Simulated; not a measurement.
The numbers below are computed, except where a source is named.
The californium ion Cf25+, configuration [Xe] 4f14 5d5.

Code: a radial shooting solver on a logarithmic mesh with Libxc functionals. Model: Dirac Kohn-Sham, PBE, spin-unpolarised, spherical densities, finite nucleus; open shells fill j = l - 1/2 first; Fermi nuclear charge, rms radius 5.84 fm (estimated from 0.836 A^(1/3) + 0.57 fm).

Energy parts (hartree):
part                       energy
total                 -32839.7913
kinetic                41745.6766
electron-nucleus      -84432.9534
Hartree                10360.8910
exchange-correlation    -513.4054

Orbitals (lengths in bohr, moments of r in powers of bohr; r(max) is where P^2 peaks; r(90%) holds 90 % of the orbital's charge):
| orbital | occ. | eigenvalue (hartree) | <r> | r(max) | r(90%) | <1/r> |
|---|---|---|---|---|---|---|
| 1s1/2 | 2 | -4988.686 | 0.01240 | 0.007213 | 0.0231 | 137.7 |
| 2s1/2 | 2 | -973.8776 | 0.05116 | 0.04398 | 0.0814 | 35.37 |
| 2p1/2 | 2 | -943.2654 | 0.04100 | 0.03075 | 0.0700 | 35.41 |
| 2p3/2 | 4 | -749.7418 | 0.05208 | 0.04049 | 0.0847 | 24.53 |
| 3s1/2 | 2 | -268.0157 | 0.1336 | 0.1246 | 0.198 | 12.78 |
| 3p1/2 | 2 | -253.7593 | 0.1249 | 0.1147 | 0.190 | 12.70 |
| 3p3/2 | 4 | -208.3734 | 0.1447 | 0.1339 | 0.217 | 9.817 |
| 3d3/2 | 4 | -185.8360 | 0.1243 | 0.1024 | 0.193 | 9.720 |
| 3d5/2 | 6 | -176.9759 | 0.1300 | 0.1074 | 0.201 | 9.178 |
| 4s1/2 | 2 | -87.37080 | 0.2877 | 0.2759 | 0.412 | 5.505 |
| 4p1/2 | 2 | -80.75646 | 0.2847 | 0.2710 | 0.413 | 5.402 |
| 4p3/2 | 4 | -68.43414 | 0.3221 | 0.3071 | 0.464 | 4.414 |
| 4d3/2 | 4 | -57.94345 | 0.3158 | 0.2936 | 0.466 | 4.245 |
| 4d5/2 | 6 | -55.71641 | 0.3265 | 0.3036 | 0.481 | 4.055 |
| 4f5/2 | 6 | -41.93215 | 0.3085 | 0.2536 | 0.473 | 3.823 |
| 4f7/2 | 8 | -41.31319 | 0.3135 | 0.2578 | 0.480 | 3.752 |
| 5s1/2 | 2 | -36.24835 | 0.5689 | 0.5550 | 0.796 | 2.590 |
| 5p1/2 | 2 | -33.44380 | 0.5816 | 0.5647 | 0.819 | 2.498 |
| 5p3/2 | 4 | -29.89110 | 0.6439 | 0.6290 | 0.903 | 2.151 |
| 5d3/2 | 4 | -25.58045 | 0.6761 | 0.6540 | 0.960 | 2.000 |
| 5d5/2 | 1 | -24.96707 | 0.6931 | 0.6718 | 0.983 | 1.937 |
| 6s1/2 | 0 | -19.61952 | 0.9932 | 1.008 | 1.37 | 1.442 |
| 6p1/2 | 0 | -18.35693 | 1.026 | 1.041 | 1.42 | 1.390 |
| 6p3/2 | 0 | -16.95383 | 1.109 | 1.134 | 1.53 | 1.247 |

The highest occupied level is 5d5/2 at -679.39 eV. Summed over all electrons, <r^2> = 9.927 bohr^2, which gives a Langevin (diamagnetic) susceptibility term of -7.86 x 10^-6 cm^3/mol. The electron density at the nucleus is 1.027e+07 e/bohr^3. For comparison, the ionisation energy in NIST's Atomic Spectra Database is 695 eV (theoretical). In exact Kohn-Sham theory the highest level is minus the ionisation energy, but local and semilocal functionals leave it too shallow, through self-interaction and a potential that decays too fast; potentials with the right tail come closer. The density falls to 0.001 e/bohr^3 at r = 1.58 bohr.

Beside tabulated values, note that spin-unpolarised runs miss the spin-polarisation part of the exchange energy of open shells.

Time and hardware: the calculation behind this took 0.14 s of wall time on one thread (processor not recorded).
